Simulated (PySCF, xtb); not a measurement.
Al2(mu-F)2(F)4 (Al2F6), SMILES [F][Al]([F])[F].[F][Al]([F])[F] (of the two monomers; the molecule is their bridged dimer), neutral, multiplicity 1.

GFN2-xTB in xtb 6.7.1 at its own geometry gives an orbital gap of 8.52 eV and a dipole moment of 0.00 D.

Coordinates come from a r2SCAN-D4/def2-SVP optimisation. The isomer is the one that the SMILES or the coordinates give; other isomers of the formula were not compared.

### Question
What does HF/def2-TZVP in PySCF give? (The exact figures need the calculation; the answer reports its results.)

### Answer
gap 19.29 eV (levels -17.48 and 1.81 eV), dipole 0.00 D.
